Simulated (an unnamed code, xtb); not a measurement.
## Relative energy of two structures of C3H5KZn

Structure X is a singlet given by its coordinates and structure Y is `C=[C](C)[Zn][K]`, a singlet. Both are isolated molecules in the gas phase, relaxed with PBE0-D3(BJ)/def2-SVP.

X (Å):

```yaml
atoms:
  - { symbol: C, position_ang: [-0.4741, -0.1465, 3.1076] }
  - { symbol: C, position_ang: [0.6372, 0.6661, 3.0346] }
  - { symbol: C, position_ang: [1.1026, 1.4516, 1.9459] }
  - { symbol: K, position_ang: [0.4593, -2.7616, 1.8496] }
  - { symbol: Zn, position_ang: [1.9996, -0.1871, 0.7828] }
  - { symbol: H, position_ang: [-1.2768, -0.0611, 2.3641] }
  - { symbol: H, position_ang: [1.3199, 0.6077, 3.8962] }
  - { symbol: H, position_ang: [-0.7354, -0.6295, 4.0550] }
  - { symbol: H, position_ang: [1.8533, 2.2173, 2.1716] }
  - { symbol: H, position_ang: [0.3562, 1.7706, 1.2040] }
```

Close contacts (Å): C1–C2 1.38, C1–K4 3.05, C2–C3 1.42, C3–Zn5 2.20, K4–Zn5 3.18, C1–H6 1.10, C1–H8 1.10, C2–H7 1.10, C3–H9 1.10, C3–H10 1.10.

Y (Å):

```xyz
10

C     1.6792    1.3557    1.3986
C     1.1447    0.6564    0.1840
C     0.1278    1.1853   -0.5118
K     2.9035   -3.9114   -1.7866
Zn    1.8736   -1.0966   -0.5105
H     1.6044    0.7157    2.2957
H     2.7531    1.5889    1.2879
H     1.1516    2.3033    1.6185
H    -0.3528    2.1384   -0.2303
H    -0.2900    0.7017   -1.4061
```

Question: Estimate which is lower in electronic energy at CCSD(T)/def2-SVP + ΔMP2/def2-TZVPP, and by roughly how much.

Answer: The CCSD(T)/def2-SVP + ΔMP2/def2-TZVPP calculation puts structure X lower, by 5.0 kcal/mol.

The same difference at several levels:

```json
{"level": "PBE0-D3(BJ)/def2-SVP", "geometry": "PBE0-D3(BJ)/def2-SVP", "E(Y) − E(X) (kcal/mol)": "+6.4", "departure from the last row (kcal/mol)": "+1.4", "job, with rough time for the two": "optimisation, 88 s"}
{"level": "HF/def2-SVP", "geometry": "PBE0-D3(BJ)/def2-SVP", "E(Y) − E(X) (kcal/mol)": "−1.3", "departure from the last row (kcal/mol)": "−6.3", "job, with rough time for the two": "part of the CCSD(T) run"}
{"level": "MP2/def2-SVP", "geometry": "PBE0-D3(BJ)/def2-SVP", "E(Y) − E(X) (kcal/mol)": "+3.6", "departure from the last row (kcal/mol)": "−1.4", "job, with rough time for the two": "part of the CCSD(T) run"}
{"level": "CCSD(T)/def2-SVP", "geometry": "PBE0-D3(BJ)/def2-SVP", "E(Y) − E(X) (kcal/mol)": "+2.5", "departure from the last row (kcal/mol)": "−2.4", "job, with rough time for the two": "single point"}
{"level": "CCSD(T)/def2-SVP + ΔMP2/def2-TZVPP", "geometry": "PBE0-D3(BJ)/def2-SVP", "E(Y) − E(X) (kcal/mol)": "+5.0", "departure from the last row (kcal/mol)": "", "job, with rough time for the two": "single point, 98 s"}
```

HF/def2-SVP puts the two in the other order. The largest departure from CCSD(T)/def2-SVP + ΔMP2/def2-TZVPP is that of HF/def2-SVP, 6.3 kcal/mol. Levels run at GFN2-xTB geometries aren't shown. The last row adds to CCSD(T) the change of the MP2 difference between the two basis sets, here +2.4 kcal/mol.

With harmonic frequencies from PBE0-D3(BJ)/def2-SVP (ideal gas, rigid rotor, one conformer each, 298.15 K, 1 atm): on the last row, ΔE + ΔZPE = +5.2 kcal/mol. A mode under 50 cm⁻¹ makes harmonic enthalpies and free energies unreliable, so none is given.

The correlated steps freeze 13 core orbitals; the last core shell of K and Zn is correlated, in a basis made for valence electrons. Run with the unnamed code; the last row on 2 threads of Arm Neoverse V1 on a shared host.

Timing: 14 timed runs behind this (inputs of 10 atoms), on 2 threads of Arm Neoverse V1. The machines were shared with other jobs. The unnamed code was a development build.
